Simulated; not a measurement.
Q: These are the eigenvalues of the occupied orbitals of an atom or ion with whole-number occupations (eV). Calculated with a radial shooting solver on a logarithmic mesh with Libxc functionals: Dirac Kohn-Sham, exchange-only PBE, spin-unpolarised, spherical densities, finite nucleus; Fermi nuclear charge, rms radius of each element as measured or else 0.836 A^(1/3) + 0.57 fm.

orbital  eigenvalue
1s1/2     -173530.2
2s1/2     -34678.26
2p1/2     -33729.68
2p3/2     -24897.50
3s1/2     -9228.345
3p1/2     -8769.735
3p3/2     -6652.472
3d3/2     -5932.728
3d5/2     -5554.410
4s1/2     -2613.469
4p1/2     -2392.097
4p3/2     -1798.002
4d3/2     -1452.000
4d5/2     -1352.382
4f5/2     -897.1996
4f7/2     -868.3577
5s1/2     -688.3116
5p1/2     -591.6981
5p3/2     -426.9704
5d3/2     -286.0028
5d5/2     -262.2235
6s1/2     -158.3975
6p1/2     -125.6831
5f5/2      -99.6263
5f7/2      -95.1076
6p3/2      -94.2279
6d3/2      -56.6124

Which element is it, and in what charge state? The configuration may be excited. Open shells, if any, fill j = l - 1/2 first.

A: Z = 108, hassium, charge +5: Hs5+ in [Rn] 5f14 6d3. The list shows which subshells hold electrons but not how many an open one holds; the 1s level, -6377.1 hartree, gives Z - s = 112.9 by -(Z - s)^2/2, which with screening and relativity narrows Z to a few neighbours, and the depths of the outer levels then fix element, charge and occupations together.

Run time: the run behind this took 0.19 s of wall time on one thread (processor not recorded).
